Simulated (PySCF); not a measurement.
These compounds are isomers of formula C4H8N2Si2.

A. `C#C[Si@]([SiH3])(C#N)NC`
B. SMILES C[Si](C#N)(C#N)C[SiH3]
C. `N#C[C@@H]1C=C1N([SiH3])[SiH3]`
D. `InChI=1S/C4H8N2Si2/c1-4-2-7-8-6(4)3-5-1/h1,3H,2,7-8H2`

Spectrum 1. $^{1}$H NMR (500 MHz, computed): δ 4.08 (t, 3H), 0.65 (s, 3H), 0.35 (q, 2H). $^{13}$C{$^{1}$H} NMR (computed): δ 123.4 (C), -1.0 (CH3), -5.7 (CH2).

Spectrum 2. $^{1}$H NMR (500 MHz, computed): δ 7.24 (m, 1H), 7.07 (m, 1H), 5.23 (m, 2H), 4.47 (m, 2H), 2.64 (m, 2H). $^{13}$C{$^{1}$H} NMR (computed): δ 141.3 (CH), 140.8 (C), 134.3 (CH), 3.8 (CH2).

Spectrum 3. $^{1}$H NMR (500 MHz, computed): δ 5.30 (d, 1H), 4.90 (s, 6H), 2.19 (m, 1H). $^{13}$C{$^{1}$H} NMR (computed): δ 128.8 (C), 127.2 (C), 70.6 (CH), 7.0 (CH).

Spectrum 4. $^{1}$H NMR (500 MHz, computed): δ 3.54 (s, 3H), 3.04 (s, 3H), 2.18 (s, 1H), 0.33 (br s, 1H). $^{13}$C{$^{1}$H} NMR (computed): δ 124.6 (C), 103.8 (CH), 89.1 (C), 33.0 (CH3).

[PySCF 2.14: shieldings: GIAO PBE0/pcSseg-1; GFN2-xTB geometry; one computed conformer; non-relativistic Hamiltonian; isolated molecule; fast rotation and ring inversion assumed for equivalent nuclei]

δ = σ(ref) − σ, references computed at the same level: TMS for $^{1}$H and $^{13}$C. Where no couplings were computed, multiplicities follow the n + 1 count of equivalent neighbours, and m marks all less simple cases (inequivalent or close neighbours, rings, F or P nearby). Shifts are as computed. Against solution values, carbons near 30 ppm lie about +3 ppm off and those near 130 ppm about +5 ppm. Of 1309 compounds with measured shifts, 239 miss one by over three times the rms of a fit or turn the order of signals round; such compounds aren't used in these exercises. OH and NH positions are gas-phase values without hydrogen bonding to other molecules.

Question: Match each spectrum to its structure.

Answer: 1–B, 2–D, 3–C, 4–A.

- Spectrum 1 (B): 3 $^{13}$C signals; δC 123.4 is a nitrile carbon; δC -1.0 is a methyl carbon bonded to Si.
- Spectrum 2 (D): 4 $^{13}$C signals; δC 3.8 is an sp3 CH2 bonded to Si, on an aromatic ring; δH 7.24 is the hydrogen on an aromatic CH between two ring heteroatoms.
- Spectrum 3 (C): 4 $^{13}$C signals; δC 128.8 is a nitrile carbon; δC 127.2 is an alkene carbon bearing nitrogen.
- Spectrum 4 (A): 4 $^{13}$C signals; δC 124.6 is a nitrile carbon; δC 103.8 is a terminal alkyne carbon.

Timing: 4 timed runs behind this (PBE0/pcSseg-1 NMR shielding; inputs of 16 atoms) needed 56 to 70 s of wall time each, on one thread of Arm Neoverse N1 or Arm Neoverse V1. The hosts were shared, so the times are rough.
